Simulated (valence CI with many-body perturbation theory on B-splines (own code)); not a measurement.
**Ladder of approximations for Es⁷⁸⁺**

Computed by configuration interaction combined with many-body perturbation theory (CI+MBPT): three valence electrons over a frozen Dirac-Fock core [Ar], radial functions for each j: 9 s, 9 p, 10 d, 8 f, 5 g, 3 h, 1 i, with the one-electron correlation potential Σ1 (screened to all orders), the two-electron term Σ2, the three-electron term Σ3, Breit, model QED; selected single and double excitations, second order for the rest (own B-spline code, finite nucleus).

No measured spectrum was set against this ion. As an estimate, large intervals hold to a few tenths of a per cent, small ones and those within an open d or f shell to about a per cent. Only levels of the ground parity were solved; by the run's estimate the other parity begins above the list, which can be wrong where configurations are misplaced.

Each rung adds one term. CI alone is the Dirac-Coulomb CI over the frozen core; QED comes last and gives the full result, which names the levels. Energies are above (3d3/2^3) J=3/2 on the same rung, in eV.

Levels are named by their leading jj configuration (3d3/2^4 stands for four electrons in 3d with j = 3/2), which in mixed levels can hold well under half, so a name can repeat and another be missing. Letters in brackets count levels of one name in rising energy.

```tsv
Level	CI alone	Σ1	Σ2	Σ3	Breit	QED	Full
(3d3/2^2 3d5/2) J=5/2 [a]	280.43	+0.666	+0.754	+0.009	-5.786	+0.678	276.75
(3d3/2^2 3d5/2) J=3/2	288.39	+0.667	+0.456	+0.131	-4.974	+0.677	285.35
(3d3/2^2 3d5/2) J=9/2	296.35	+0.669	+0.757	-0.011	-10.012	+0.678	288.43
(3d3/2^2 3d5/2) J=7/2	297.42	+0.671	+0.552	+0.005	-8.609	+0.680	290.72
(3d3/2^2 3d5/2) J=1/2	297.01	+0.669	+0.200	+0.173	-5.635	+0.677	293.09
(3d3/2^2 3d5/2) J=5/2 [b]	333.88	+0.680	-0.163	+0.046	-5.148	+0.682	329.98
```

The middle columns are the shifts that each term adds.

(1) How does the ionisation energy move along the ladder, and which term matters most?

Answers

(1) CI alone 10600, + Σ1 10603, + Σ2 10610, + Σ3 10610, + Breit 10595, + QED 10596 eV. The largest step is Breit, -15 eV. NIST lists 10590 ± 120 eV (theoretical).

Run time: the calculation behind this took 26 s (wall time) on one thread of Arm Neoverse V2. The host was shared with other jobs, which can slow a run.
